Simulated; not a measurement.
Harmonic frequencies (cm⁻¹) at PBE0-D4/def2-TZVP from the program: 20, 67, 70, 107, 132, 147, 150, 161, 184, 250, 278, 298, 450, 468, 498, 500, 522, 555, 641, 704, 1165, 1180, 1181, 1227, 1423, 1424, 1477, 1490, 1491, 1542, 3010, 3013, 3077, 3080, 3094, 3103, 3560, 3652, 4005.

Each molecule was computed in one conformer, which needn't be the lowest.

Which molecule is it?
A. `[CH3][Zr]([NH2])([OH])[OH]`
B. `C[N](C)[Zr]([F])([SH])[Cl]`
C. `C[O][Zr]([CH3])([NH2])[OH]`
D. `C[O][Zr]([OH])([Cl])[S]C`

C.

Wall times of runs on species here: PBE0-D4/def2-TZVP vibrational analysis (4 runs), 92 s to 4.1 min each. They ran on one NVIDIA H100 GPU, with 2 threads of AMD EPYC 7R13 (where recorded). Some shared hosts and GPUs; development build.
